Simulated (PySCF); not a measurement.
# NQR parameters of `CC#[N]->[Au][N]=C=S`, C$_{3}$H$_{3}$AuN$_{2}$S

Cartesian coordinates in Å; atom numbers follow the order of the lines, from 1:
```xyz
10

Au    0.0415    0.0138   -1.4676
N     0.0357    0.0081    0.4947
C     0.0229    0.0015    1.6475
C     0.0043   -0.0077    3.0928
H     0.9058    0.4880    3.4823
H    -0.0229   -1.0443    3.4592
H    -0.8854    0.5261    3.4576
N     0.0435    0.0173   -3.3991
C     0.0097   -0.0186   -4.5836
S    -0.0306   -0.0610   -6.1795
```

Level of theory for the field gradients with picture change: PBE0/pcSseg-1 (x2c-TZVPall-2c with s functions decontracted on Au), 2c X2C, spin–orbit coupling included (SNSO), gas phase, finite nuclei, PBE0-D3(BJ)/def2-SVP geometry (PySCF integrals, density fitting).

Quadrupole moments (barn): 197Au 0.547, 33S -0.0678, 14N 0.02044. Density functionals give field gradients at transition metals only roughly, most of all for d10 centres.

Problem. Give Vzz, the asymmetry η and eQq/h.

Solution. 
| nucleus | atoms | Vzz (au) | η | eQq/h (MHz) |
| --- | --- | --- | --- | --- |
| 197Au | Au1 | -5.933 | 0.00 | -762.5 |
| 33S | S10 | 2.195 | 0.00 | -35.0 |
| 14N | N2 | -0.404 | 0.00 | -1.94 |
| 14N | N8 | 0.165 | 0.00 | 0.79 |

Problem. Where would the pure NQR of 197Au at Au1 lie?

Solution. I = 3/2: ν = ½|eQq/h|(1 + η²/3)^½ = 381 MHz, an estimate for the free molecule; solids mostly lie some per cent lower.

Problem. What do the heavy atoms' gradients become without picture change?

Solution. 
```json
{"atoms": "Au1", "with picture change": "-5.933", "without": "-9.420"}
```

Vzz in au. Without picture change the untransformed operator acts on decoupled orbitals, whose amplitude near the nucleus is too large.

Cost: the PySCF run behind this (10 atoms in its input) took 8 min (wall time) on one thread of Intel Xeon Platinum 8259CL, with a peak memory of 1.8 GiB. The host was shared, so the time is rough.
